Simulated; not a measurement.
```xyz
6

N     2.403    0.206    0.417
C     1.279    0.101    0.190
Si   -0.515   -0.074   -0.204
Cl   -1.581    0.324    1.483
H    -0.745   -1.466   -0.632
H    -0.842    0.908   -1.254
```

Charge 0, multiplicity 1.

Task: List the r2SCAN/def2-TZVPP orbital energies in eV. (An estimate is asked.)

Result: The calculation gave: Occupied: -2754.11, -1793.24, -386.01, -274.13, -255.51, -194.05, -193.91, -193.90, -143.58, -98.49, -98.44, -98.38, -24.19, -22.33, -15.90, -12.32, -10.95, -10.75, -9.57, -9.26, -9.24, -8.82, -8.64. Lowest empty: -2.09, -1.59, -0.19, 0.38, 0.92, 1.86, 2.83, 3.89.
